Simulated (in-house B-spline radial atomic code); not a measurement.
RPA and G0W0 on CAM-B3LYP: Am+

Configuration [Rn] 5f7 7s1, highest spin, mean-field start CAM-B3LYP. Computed with a B-spline radial code for spherical atoms: all electrons, scalar-relativistic (spin-free one-electron X2C), finite nucleus, each spin shell either full or empty, empty states to l = 9 with an (l + 1/2)⁻⁴ tail; G0W0 by contour deformation at full frequency.

Without the two-electron picture change, the correlation of inner shells comes somewhat too large for so heavy an element.

RPA overbinds a lone outer s electron by self-correlation, and G0W0 tends to as well.

Command:
```bash
python run_gw.py task.json out
```
Settings (radii: box in bohr, nucleus in fm):
```
Z                        95
electrons                94
configuration            [Rn] 5f7 7s1
hamiltonian              x2c
method                   camb3lyp
lmax                     9
rms_radius               5.9048
spin_polarised           True
box_radius               23.78
intervals                69
ion_configuration        [Rn] 5f7
```

Cost of the run: 28 s on 1 thread of Arm Neoverse V2, on a shared host.

Energies (hartree):

```tsv
term	value
mean-field total	-30401.68198
Hartree-Fock functional on these orbitals	-30391.57182
direct second order	-9.8177
second-order exchange	2.4353
SOSEX correction	2.2796
```

Problem. What is the RPA correlation energy, and what remains with SOSEX?

Solution. RPA gives -8.5967 hartree (-2.49 eV per electron); RPA + SOSEX gives -6.3171, and the second-order doubles -7.3825 hartree (no singles). SOSEX takes back 27 % of the RPA value.

Quasi-particle levels (eV):

| level | occupied | mean field | Σx - vxc | Σc | QP weight | G0W0 |
| --- | --- | --- | --- | --- | --- | --- |
| 7s up | yes | -10.894 | -0.14 | ? | ? | ? |
| 5f up | yes | -12.988 | -3.77 | 0.94 | 0.864 | -15.819 |
| 6p down | yes | -30.49 | -1.92 | -0.56 | 0.887 | -32.97 |
| 7s down | no | -6.931 | 2.55 | -1.57 | 0.933 | -5.951 |

G0W0 = mean field + (Σx - vxc) + Σc, with Σc (partial-wave tail included) taken at the quasi-particle energy. Only the outer levels were computed. Levels of low weight are left out.

Problem. Where does G0W0 put 7s up?

Solution. At -12.257 eV, with Σc = -1.22 eV and a quasi-particle weight of 0.953. The tabulated removal energy is 11.7 ± 0.4 eV (NIST, semi-empirical); the calculation leaves out spin-orbit coupling, Breit and QED terms, and what these don't explain is the method's own error.

Problem. What does it cost to remove one electron (to [Rn] 5f7) by differences of total energies, each species on its own start (correlation terms add to the Hartree-Fock functional)?

Solution. CAM-B3LYP 11.977 eV, Hartree-Fock functional 10.810 eV, + RPA 12.067 eV, + RPA + SOSEX 11.634 eV, + second order 12.527 eV. Tabulated: 11.7 ± 0.4 eV (NIST, semi-empirical); the calculation leaves out spin-orbit coupling, Breit and QED terms, and what these don't explain is the method's own error.
